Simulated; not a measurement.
Consider the redistribution: `CC(C)O[Si]Cl` + `CC(C)[O][Zn][Cl]` → `Cl[Si]Cl` + `CC(C)[O][Zn][O]C(C)C`.

Isolated molecules relaxed with PBE0-D4/def2-TZVP; ΔE leaves out vibrations. CCSD(T)/CBS is the MP2 limit (def2-TZVPP, def2-QZVPP) plus CCSD(T) − MP2 in def2-TZVPP, frozen cores. This one scheme is used for every species. DFT in def2-TZVPP. HSE06 is defined as in plane-wave codes. Scalar relativity is left out up to krypton. One conformer a species, not always the lowest.

CCSD(T)/CBS gives +29.9 kcal/mol.

(1) Another level gave +30.2 kcal/mol. Which?
A. r2SCAN0/def2-TZVPP
B. BHLYP/def2-TZVPP
C. HSE06/def2-TZVPP
D. BLYP/def2-TZVPP

Largest T1 diagnostic among the species: 0.015.

## Answers

(1) A. r2SCAN0 30.2, HSE06 28.6, BHLYP 32.5, BLYP 27.0 kcal/mol.

At CCSD(T), def2-SVP lies −3.9 kcal/mol from the extrapolated value and def2-TZVPP −0.7 kcal/mol. From PBE to PBE0 (25 % exact exchange), in def2-TZVPP and without D4, ΔE moves by +2.9 kcal/mol. In def2-TZVPP, CCSD(T) changes the Hartree–Fock value by −7.4 kcal/mol (the triples alone add −1.1 kcal/mol) and MP2 by −7.4 kcal/mol.

CCSD(T)/CBS has its own doubt, a few kJ/mol, so smaller differences from it don't rank the levels.

Wall times of runs on species here: CCSD(T)/def2-TZVPP single point (2 runs), 3 s to 17 min each. They ran on 2 to 4 threads of Arm Neoverse V2 (where recorded). Some shared hosts; development build.
